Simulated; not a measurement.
Reactions of C$_{3}$H$_{6}$AlFSi, SMILES `C#C[SiH2][CH](F)[AlH2]`.

Gas-phase electronic energies from the program, PBE0-D4/def2-TZVP geometries. CCSD(T)/CBS is the MP2 limit (def2-TZVPP, def2-QZVPP) plus CCSD(T) − MP2 in def2-TZVPP, frozen cores. This one scheme is used for every species. For Ge outer-core shells are correlated without core-valence functions, which leaves a few kJ/mol of doubt a bond. Scalar relativity is left out up to krypton. One conformer a species, not always the lowest.

```json
{"reaction": "`C#C[SiH2][CH](F)[AlH2]` + `[SiH3]S` → `C#C[SiH2]S[SiH3]` + `F[CH2][AlH2]`", "CCSD(T)/CBS(def2) (kcal/mol)": "?"}
{"reaction": "`C#C[SiH2][CH](F)[AlH2]` + `CC` → `C#C[SiH3]` + `CC[CH](F)[AlH2]`", "CCSD(T)/CBS(def2) (kcal/mol)": "11.2"}
{"reaction": "`C#C[SiH2][CH](F)[AlH2]` + `OC[SiH2][SiH3]` → `C#C[SiH2]CO` + `F[CH]([AlH2])[SiH2][SiH3]`", "CCSD(T)/CBS(def2) (kcal/mol)": "3.4"}
{"reaction": "`C#C[SiH2][CH](F)[AlH2]` + `C[CH2][GeH3]` → `C#C[SiH2][GeH3]` + `CC[CH](F)[AlH2]`", "CCSD(T)/CBS(def2) (kcal/mol)": "?"}
{"reaction": "`C#C[SiH2][CH](F)[AlH2]` + `CS[SiH3]` → `F[CH]([AlH2])[SiH2][SiH3]` + `C#CSC`", "CCSD(T)/CBS(def2) (kcal/mol)": "33.5"}
{"reaction": "`C#C[SiH2][CH](F)[AlH2]` + `C[SiH3]` → `C#C[SiH2]C[SiH3]` + `F[CH2][AlH2]`", "CCSD(T)/CBS(def2) (kcal/mol)": "2.1"}
{"reaction": "`C#C[SiH2][CH](F)[AlH2]` + `CC(=O)O` → `C#C[SiH2]C(=O)O` + `C[CH](F)[AlH2]`", "CCSD(T)/CBS(def2) (kcal/mol)": "13.1"}
{"reaction": "`C#C[SiH2][CH](F)[AlH2]` + `CNCN` → `C#CN(C)CN` + `F[CH]([AlH2])[SiH3]`", "CCSD(T)/CBS(def2) (kcal/mol)": "22.9"}
{"reaction": "`C#C[SiH2][CH](F)[AlH2]` + `[AlH2][SiH2][SiH3]` → `C#C[SiH2][AlH2]` + `F[CH]([AlH2])[SiH2][SiH3]`", "CCSD(T)/CBS(def2) (kcal/mol)": "?"}
{"reaction": "`C#C[SiH2][CH](F)[AlH2]` + `[SiH3][SiH2]S` → `C#C[SiH2]S` + `F[CH]([AlH2])[SiH2][SiH3]`", "CCSD(T)/CBS(def2) (kcal/mol)": "5.1"}
```

Task: Fill in the missing values. (Best estimate.)

Result: Computed: `C#C[SiH2][CH](F)[AlH2]` + `[SiH3]S` → `C#C[SiH2]S[SiH3]` + `F[CH2][AlH2]`: -12.3 kcal/mol; `C#C[SiH2][CH](F)[AlH2]` + `C[CH2][GeH3]` → `C#C[SiH2][GeH3]` + `CC[CH](F)[AlH2]`: +2.7 kcal/mol; `C#C[SiH2][CH](F)[AlH2]` + `[AlH2][SiH2][SiH3]` → `C#C[SiH2][AlH2]` + `F[CH]([AlH2])[SiH2][SiH3]`: +8.0 kcal/mol.

Largest T1 diagnostic: 0.016, for `C#C[SiH2]C(=O)O`.

Wall-clock times of runs on species here (6 to 14 atoms): PBE0-D4/def2-TZVPP single point (26 runs), 0.65 to 6.5 s each on 2 to 4 threads; PBE0-D4/def2-TZVP relaxation (26 runs), 2.7 s to 2.9 min each on 2 to 4 threads; CCSD(T)/def2-TZVPP single point (26 runs), 3.9 s to 16 min each on 2 to 4 threads; CCSD(T)/def2-QZVPP single point (2 runs), 23 s to 4.8 min each on 2 threads, plus one NVIDIA H100 GPU for one of the runs. They ran on various AMD EPYC, Arm Neoverse and Intel Xeon processors (where recorded). Some hosts and some GPUs were shared with other jobs. The program was a development build.
